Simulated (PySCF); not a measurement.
## Electric field gradients and quadrupole coupling constants

Compound: Ru(C5H4Me)(CO)2(OH), C8H8O3Ru (singlet state).
Geometry (PBE0-D3(BJ)/def2-SVP, Å), atoms numbered from 1 in this order:
```
atom  x, y, z in Å
Ru1    0.5122   -0.0349   -0.8141
C2    -0.7702    0.0493    1.0614
C3    -2.2570    0.1745    1.1069
C4    -0.0148   -1.1541    1.0967
C5     1.3724   -0.8519    1.1064
C6     1.4948    0.5806    1.0829
C7     0.1872    1.1316    1.0517
H8    -2.5962    1.0867    0.5964
H9    -2.6143    0.2192    2.1485
H10   -2.7356   -0.6861    0.6198
H11   -0.4373   -2.1553    1.0189
H12    2.1876   -1.5717    1.1369
H13    2.4260    1.1448    1.1084
H14   -0.0585    2.1930    1.0543
C15    2.0188    0.1359   -1.8826
O16    2.9823    0.2705   -2.4910
C17   -0.4891    1.0573   -1.9249
O18   -1.1297    1.7674   -2.5596
O19   -0.1224   -1.7233   -1.7310
H20   -0.0938   -1.6194   -2.6868
```

Field gradients from the PBE0/pcSseg-1 (def2-TZVP on Ru) density (PySCF, non-relativistic but for the core potentials past Kr), principal values in atomic units, ordered |Vxx| ≤ |Vyy| ≤ |Vzz|:

```
atom      Vxx      Vyy      Vzz
 O16  -0.0718  -0.1067   0.1786
 O18  -0.0669  -0.1038   0.1707
 O19   0.4218   1.4606  -1.8824
```

Question: Find the asymmetry η = (Vxx − Vyy)/Vzz and the couplings χ = eQV/h (234.96 MHz × Q in barn × V in au), with Q(17O) = −0.0256 b.

Answer: 
| atom | environment | nucleus | η | χzz (MHz) | χxx (MHz) | χyy (MHz) |
| --- | --- | --- | --- | --- | --- | --- |
| O16 | oxygen bonded to C | 17O | 0.20 | -1.074 | 0.432 | 0.642 |
| O18 | oxygen bonded to C | 17O | 0.22 | -1.027 | 0.402 | 0.625 |
| O19 | oxygen bonded to Ru and H | 17O | 0.55 | 11.32 | -2.54 | -8.79 |

The tensor is traceless: Vxx + Vyy + Vzz = 0.

Question: What is Vzz at O16 in SI units (1 au = 9.71736 × 10²¹ V/m²)?

Answer: 0.1786 au = 1.735 × 10²¹ V/m².

Question: And the gradient at the other heavy atoms, for which no coupling is worked out here?

Answer: 
```csv
atom,environment,Vzz (au),η
C2,carbon bonded to 3 C and Ru,0.256,0.17
C3,carbon bonded to C and 3 H,0.102,0.24
C4,"carbon bonded to 2 C, Ru and H",0.361,0.17
C5,"carbon bonded to 2 C, Ru and H",0.230,0.29
C6,"carbon bonded to 2 C, Ru and H",0.314,0.17
C7,"carbon bonded to 2 C, Ru and H",0.292,0.15
C15,carbon bonded to O and Ru,-0.709,0.12
C17,carbon bonded to O and Ru,-0.708,0.11
```

Question: What couplings would deuterons (Q(2H) = 0.00286 b) have in place of the hydrogens, at this geometry?

Answer: 
```
atom  bonded to  bond length (Å)  Vzz (au)     η  χzz (kHz)
  H8         C3            1.099    0.2917  0.03        196
  H9         C3            1.102    0.2885  0.02        194
 H10         C3            1.099    0.2907  0.03        195
 H11         C4            1.090    0.3061  0.06        206
 H12         C5            1.088    0.3140  0.07        211
 H13         C6            1.089    0.3106  0.05        209
 H14         C7            1.090    0.3104  0.06        209
 H20        O19            0.962    0.4929  0.10        331
```

Isolated species at its PBE0-D3(BJ)/def2-SVP geometry, gas phase. Atoms past krypton carry effective core potentials; spin–orbit coupling is left out. With a basis this small, the couplings can be 20 % off.

Timing: the PBE0/pcSseg-1 Ru:def2-TZVP NMR shielding run behind this (20 atoms in its input) took 1.7 min (wall time) on one thread of Arm Neoverse V2, with a peak memory of 1.5 GiB. The host was shared, so the time is rough.
